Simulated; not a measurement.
Reactions of CH$_{7}$FSSi$_{2}$, SMILES `FC([SiH3])[SiH2]S`.

Calculated with an electronic-structure code (gas phase, PBE0-D4/def2-TZVP geometries, no zero-point term in ΔE). CCSD(T)/CBS is the MP2 limit (def2-TZVPP, def2-QZVPP) plus CCSD(T) − MP2 in def2-TZVPP, frozen cores. This one scheme is used for every species. DFT in def2-TZVPP. def2 core potentials past Kr. For Ga, Ge, Te, Zr outer-core shells are correlated without core-valence functions, which leaves a few kJ/mol of doubt a bond. Scalar relativity is left out up to krypton. Each species was taken in one conformer, which may not be the lowest. Close contacts that the SMILES don't draw, and that count in the energies: S···Al 2.50 Å in `N[SiH2][AlH][SiH2]S`; S···Ga 2.84 Å in `[CH3][GaH][SiH2]S`.

| reaction | CCSD(T)/CBS(def2) (kJ/mol) |
| --- | --- |
| `FC([SiH3])[SiH2]S` + `[F][Zr]([F])([F])[F]` → `F[SiH2]C(F)[SiH3]` + `[F][Zr]([F])([F])[SH]` | 16 |
| `FC([SiH3])[SiH2]S` + H₂ → `FC[SiH2]S` + SiH₄ | -32 |
| `FC([SiH3])[SiH2]S` + `N[SiH2][AlH][TeH]` → `N[SiH2][AlH][SiH2]S` + `FC([SiH3])[TeH]` | 125 |
| `FC([SiH3])[SiH2]S` + NH₃ → `N[SiH2]C(F)[SiH3]` + H₂S | ? |
| `FC([SiH3])[SiH2]S` + SiH₄ → `FC([SiH3])[SiH2][SiH3]` + H₂S | 60 |
| `FC([SiH3])[SiH2]S` + H₂O → `OC(F)[SiH2]S` + SiH₄ | 38 |
| `FC([SiH3])[SiH2]S` + `[CH3][GaH][Cl]` → `[CH3][GaH][SiH2]S` + `FC([SiH3])Cl` | ? |
| `FC([SiH3])[SiH2]S` + `O[SiH](F)F` → `F[SiH](F)O[SiH2]S` + `FC[SiH3]` | ? |
| `FC([SiH3])[SiH2]S` + `[F][GeH3]` → `[F][GeH2][SiH2]S` + `FC[SiH3]` | -17 |
| `FC([SiH3])[SiH2]S` → `C[SiH2]S[SiH2]F` | -335 |

Problem. Fill in the missing values. (Best estimate.)

Solution. The program gave: `FC([SiH3])[SiH2]S` + NH₃ → `N[SiH2]C(F)[SiH3]` + H₂S: +11.1 kJ/mol; `FC([SiH3])[SiH2]S` + `[CH3][GaH][Cl]` → `[CH3][GaH][SiH2]S` + `FC([SiH3])Cl`: +171.2 kJ/mol; `FC([SiH3])[SiH2]S` + `O[SiH](F)F` → `F[SiH](F)O[SiH2]S` + `FC[SiH3]`: -119.8 kJ/mol.

Largest T1 diagnostic: 0.018, for `[F][Zr]([F])([F])[SH]`.

Wall times of runs on species here (2 to 14 atoms): PBE0-D4/def2-TZVPP single point (25 runs), 0.05 to 4.9 s each on 2 to 4 threads, plus one NVIDIA H100 GPU for one of the runs; CCSD(T)/def2-TZVPP single point (25 runs), 0.1 s to 6.5 min each on 2 to 4 threads, plus one NVIDIA H100 GPU for one of the runs. They ran on various AMD EPYC, Arm Neoverse and Intel Xeon processors (where recorded). Some hosts and some GPUs were shared with other jobs. The program was a development build.
